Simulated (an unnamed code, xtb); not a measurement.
**C4H4BFS: 6 structures ranked**

6 gas-phase structures of C4H4BFS, from a drawn sample of its isomers (lower ones may exist). Each was relaxed with GFN2-xTB:

A. `Bc1csc(F)c1`, a singlet
B. `Bc1cscc1F`, a singlet
C. `Bc1ccc(F)s1`, a singlet
D. `Bc1ccsc1F`, a singlet
E. `Bc1sccc1F`, a singlet
F. `Bc1cc(F)cs1`, a singlet

Question: Make a reasoned guess at their ranking by r2SCAN-D4/def2-SVP single-point energy.

Answer: Calculated order at r2SCAN-D4/def2-SVP: E (0.0), F (2.5), C (3.9), B (5.6), D (8.1), A (10.3) kcal/mol.

Energies above the lowest of each column, in kcal/mol; the last columns are at B3LYP-D3(BJ)/def2-SVP geometries:

```csv
structure,GFN2-xTB,HF/STO-3G,r2SCAN-D4/def2-SVP,B3LYP-D3(BJ)/def2-SVP,CCSD(T)/def2-SVP + ΔMP2/def2-TZVPP
E,0.0,0.0,0.0,0.0,0.0
F,0.9,3.4,2.5,2.2,1.4
C,2.6,0.8,3.9,3.7,3.7
B,2.6,3.4,5.6,5.0,4.2
D,4.2,1.4,8.1,7.6,7.3
A,5.0,4.0,10.3,9.3,8.4
```

Every level run on E puts it lowest or level with the lowest. Flexible structures stand in one conformer each, not always the lowest. ΔMP2 is the change of the MP2 energy from the smaller to the larger basis.

Over these structures GFN2-xTB departs from r2SCAN-D4/def2-SVP by 1.6 kcal/mol on average once a common shift is removed. The r2SCAN-D4/def2-SVP energy: about 6.9 s on a shared host (unnamed code, xtb 6.7.1).
